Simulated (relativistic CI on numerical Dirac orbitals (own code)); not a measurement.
Radial Dirac CI calculation of Hs III.

Command:

```sh
python run_levels.py task.json out
```

Input:

```
atom Hs  Z=108  charge=2  electrons=106
nucleus A=269  rms_radius_fm=5.9666
hamiltonian dirac-coulomb  breit=on  qed=on  c_scale=1
orbitals kli  potential=per-configuration
slater_scale 1
correlation none
mixing on
grid step=0.0125 r_max=131.3
scf mixing=0.4 start=green max_iterations=150 tolerance=2e-08 node_fill=0.05
configurations
  [Rn] 5f14 6d5 7s
  [Rn] 5f14 6d4 7s2
  [Rn] 5f14 6d6
  [Rn] 5f14 6d5 7p
  [Rn] 5f14 6d5 8s
end
```

Output:

```
SCF 1: [Rn] 5f14 6d5 7s
 iter      energy (Ha)   residual   last orbital (Ha)
    1    -42770.187096   3.20e+00     -1.76956
    2    -42829.984021   1.39e+00     -1.12365
    3    -42835.580132   5.17e-01     -0.98613
    4    -42836.415165   2.40e-01     -1.03310
    5    -42836.550593   4.12e-02     -1.03680
    6    -42836.570679   1.06e-02     -1.04678
    7    -42836.571496   3.29e-03     -1.04974
    8    -42836.572214   3.18e-04     -1.05070
    9    -42836.572352   3.80e-04     -1.05094
   10    -42836.572282   3.70e-06     -1.05086
   11    -42836.572283   7.01e-07     -1.05087
   12    -42836.572283   1.10e-07     -1.05087
   13    -42836.572283   3.45e-09     -1.05087
SCF 2: [Rn] 5f14 6d4 7s2
 iter      energy (Ha)   residual   last orbital (Ha)
    1    -42771.349693   3.19e+00     -1.76956
    2    -42829.955663   1.40e+00     -1.13800
    3    -42835.593363   5.13e-01     -1.00160
    4    -42836.226773   3.31e-01     -1.04477
    5    -42836.540449   4.75e-02     -1.08101
    6    -42836.564496   1.03e-02     -1.09379
    7    -42836.565483   2.79e-03     -1.09786
    8    -42836.565984   7.97e-04     -1.09882
    9    -42836.566281   4.02e-04     -1.09938
   10    -42836.566197   4.76e-06     -1.09931
   11    -42836.566195   8.75e-06     -1.09932
   12    -42836.566197   1.23e-07     -1.09932
   13    -42836.566197   9.67e-09     -1.09932
SCF 3: [Rn] 5f14 6d6
 iter      energy (Ha)   residual   last orbital (Ha)
    1    -42768.939626   3.20e+00     -2.40750
    2    -42829.942686   1.39e+00     -1.17655
    3    -42835.528143   5.19e-01     -0.93829
    4    -42836.483470   1.61e-01     -0.96443
    5    -42836.529697   2.89e-02     -0.93191
    6    -42836.529645   1.75e-02     -0.92632
    7    -42836.533542   2.45e-03     -0.93043
    8    -42836.534395   1.64e-03     -0.93184
    9    -42836.534218   5.59e-04     -0.93142
   10    -42836.534121   5.22e-06     -0.93122
   11    -42836.534121   1.07e-06     -0.93122
   12    -42836.534120   5.06e-08     -0.93122
   13    -42836.534120   1.83e-09     -0.93122
SCF 4: [Rn] 5f14 6d5 7p
 iter      energy (Ha)   residual   last orbital (Ha)
    1    -42770.253388   3.20e+00     -0.99453
    2    -42829.649759   1.39e+00     -0.67514
    3    -42835.252538   5.18e-01     -0.60918
    4    -42836.195869   1.55e-01     -0.61137
    5    -42836.234079   3.25e-02     -0.60289
    6    -42836.234515   1.48e-02     -0.59994
    7    -42836.239601   7.74e-03     -0.60149
    8    -42836.238342   8.22e-04     -0.60092
    9    -42836.238267   1.80e-04     -0.60080
   10    -42836.238222   4.71e-05     -0.60079
   11    -42836.238231   3.31e-06     -0.60079
   12    -42836.238231   2.72e-08     -0.60079
   13    -42836.238231   4.07e-09     -0.60079
SCF 5: [Rn] 5f14 6d5 8s
 iter      energy (Ha)   residual   last orbital (Ha)
    1    -42770.653276   3.19e+00     -0.57321
    2    -42829.412372   1.39e+00     -0.45832
    3    -42835.041780   5.16e-01     -0.42783
    4    -42835.984816   1.46e-01     -0.42487
    5    -42836.017877   2.56e-02     -0.42174
    6    -42836.019876   1.16e-02     -0.42077
    7    -42836.023105   1.28e-03     -0.42112
    8    -42836.022933   3.84e-04     -0.42112
    9    -42836.022908   3.28e-05     -0.42111
   10    -42836.022897   1.66e-05     -0.42111
   11    -42836.022902   4.81e-07     -0.42111
   12    -42836.022902   2.17e-08     -0.42111
   13    -42836.022902   2.22e-09     -0.42111
orbital energies (Ha): 5f5/2 -2.5384  5f7/2 -2.3760  6s -4.6977  6p1/2 -3.5002  6p3/2 -2.3764  6d3/2 -1.0712  6d5/2 -0.9886  7s -1.0509
configuration averages (Ha): Dirac-Coulomb, Breit, QED
  6d5 7s                      -42836.572283   68.926146   49.612222
  6d4 7s2                     -42836.566197   68.927423   49.614461
  6d6                         -42836.534120   68.924919   49.610093
  6d5 7p                      -42836.238231   68.925894   49.610574
  6d5 8s                      -42836.022902   68.925156   49.610729
levels: no., configuration, term, J, E (cm-1), weight
   1 6d5 7s                 7S   3                0.0  0.83
   2 6d4 7s2                5D   0             7487.2  0.34
   3 6d4 7s2                5D   1            14293.6  0.50
   4 6d5 7s                 5D   2            15789.6  0.31
   5 6d5 7s                 5D   3            17498.3  0.35
   6 6d5 7s                 5D   4            19825.5  0.35
   7 6d5 7s                 3D   2            20387.6  0.20
   8 6d5 7s                 3D   3            21228.2  0.21
   9 6d4 7s2                5D   0            24741.5  0.23
  10 6d5 7s                 5G   2            27340.0  0.50
  11 6d5 7s                 5G   4            27362.9  0.43
  12 6d5 7s                 3D   1            28479.1  0.41
  13 6d4 7s2                3F   4            28767.6  0.16
  14 6d5 7s                 5G   6            28966.2  0.81
lowest total energy -42718.297764 Ha
end: converged
```

With so few configurations and no correlation, terms lie too far apart (by 10 to 50 % or more near neutrality), their order can be wrong, and levels of other configurations are missing. Terms and fine structure of an open d or f shell near neutrality can be off by tens of per cent either way.
